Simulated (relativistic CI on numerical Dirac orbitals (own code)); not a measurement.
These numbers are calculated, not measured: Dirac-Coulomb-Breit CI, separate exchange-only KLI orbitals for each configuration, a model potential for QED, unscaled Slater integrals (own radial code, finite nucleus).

The strongest absorption lines from the ground level of an ion, among the configurations computed and to levels below about 69.9 eV (vacuum wavelength in Å, gf): 179.84 (0.17), 191.76 (1), 203.29 (1.2), 258.41 (1.5), 260.83 (1.6), 265.81 (0.67), 267.68 (0.2), 279.61 (0.15).

(1) Which ion is it?
A. Nh8+
B. Ts14+
C. Ts12+
D. Mc10+

Results:

(1) C. Ts12+ has 105 electrons and the ground level 6s²6p⁶6d⁵ ⁴P5/2; the strongest line goes to 6s²6p⁶6d⁴7p ²F°7/2. The pattern of lines fixes the number of electrons, and along that sequence the line energies rise steadily with the charge (about as its square where n changes within one kind of shell, about linearly where n is kept but much faster in heavy ions where fine structure, which grows about as Z⁴, sets the gap, and irregularly where shells cross), which fixes Z. Configurations outside the model, such as inner-shell arrays, can give stronger lines. At this charge energies of transitions that change n are usually good to better than 1 %, and those within a shell (Δn = 0) to a few per cent. Terms inside the open d or f shell come out 10 to 20 % too wide with unscaled integrals. Levels and lines within the n = 5 or 6 shells can be off by up to 10 % or somewhat more, and those that change n by about 2 %, since core polarisation is missing.

LS names give the leading component of a level, which can be under half, so a name can repeat, a term be missing and a line seem to break the LS rules.

The run behind this needed 1.8 s of wall time on one thread of Intel Xeon 6975P-C (Granite Rapids). The host was shared with other jobs, which can slow a run.
